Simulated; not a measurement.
Reactions of C$_{2}$H$_{7}$FO$_{2}$Si, SMILES `CO[SiH](F)OC`.

Gas-phase electronic energies from the program, PBE0-D4/def2-TZVP geometries. CBS: MP2 limit from def2 TZ/QZ plus the TZ coupled-cluster correction, frozen cores. This one scheme is used for every species. Functionals use def2-TZVPP. B3LYP here is the variant with VWN-RPA as its local correlation; programs differ in this. Elements past krypton have def2 core potentials. For Se, Sn outer-core shells are correlated without core-valence functions, which leaves a few kJ/mol of doubt a bond. Scalar relativity is left out up to krypton. One conformer a species, not always the lowest.

| reaction | B2PLYP (kcal/mol) | MP2/CBS(def2) (kcal/mol) | ωB97X-V (kcal/mol) | B3LYP-D4 (kcal/mol) | CCSD(T)/CBS(def2) (kcal/mol) |
| --- | --- | --- | --- | --- | --- |
| `CO[SiH](F)OC` + `NC=O` → `CNC=O` + `CO[SiH](O)F` | -7.8 | -9.4 | -7.3 | -7.0 | -8.5 |
| `CO[SiH](F)OC` + `S[SiH2]Cl` → `CO[SiH](F)S[SiH2]Cl` + CH₃OH | 13.7 | 10.5 | 12.2 | 12.2 | 11.7 |
| `CO[SiH](F)OC` + `C=C` → `C=C[SiH](F)OC` + CH₃OH | 28.2 | 27.2 | 27.1 | 27.5 | 27.2 |
| `CO[SiH](F)OC` + NH₃ → `CO[SiH](N)F` + CH₃OH | 11.8 | 11.7 | 11.5 | 12.0 | 11.8 |
| `CO[SiH](F)OC` + H₂Se → `CO[SiH](F)[SeH]` + CH₃OH | 15.0 | 12.5 | 14.4 | 14.6 | 13.5 |
| `CO[SiH](F)OC` + `C[SeH]` → `CO[SiH2]F` + `COC[SeH]` | 45.1 | 46.2 | 44.3 | 44.2 | 45.3 |
| `CO[SiH](F)OC` + `N#C[SiH2]P` → `CO[SiH](F)C#N` + `CO[SiH2]P` | 6.8 | 6.4 | 6.7 | 6.7 | 6.7 |
| `CO[SiH](F)OC` + `Cl[SiH2][O][SnH3]` → `CO[SiH](F)O[SiH2]Cl` + `C[O][SnH3]` | 3.7 | 3.7 | 3.9 | 3.1 | 3.5 |
| `CO[SiH](F)OC` + `[SiH3]C1CO1` → `CO[SiH](F)[SiH3]` + `COC1CO1` | 37.0 | 40.3 | 34.6 | 35.7 | 37.5 |
| `CO[SiH](F)OC` + `C=CC` → `C=CC[SiH](OC)OC` + H–F | 41.0 | 37.1 | 38.9 | 38.9 | 37.8 |

Largest T1 diagnostic: 0.016, for `NC=O`.

Wall times of runs on species here (2 to 20 atoms): PBE0-D4/def2-TZVPP single point (28 runs), 0.15 to 9.5 s each on 2 to 4 threads, plus one NVIDIA H100 GPU for 5 of the runs; PBE0-D4/def2-TZVP vibrational analysis (19 runs), 1.2 s to 2.8 min each on 2 to 4 threads. They ran on various AMD EPYC, Arm Neoverse and Intel Xeon processors (where recorded). Some hosts and some GPUs were shared, and the program was a development build.
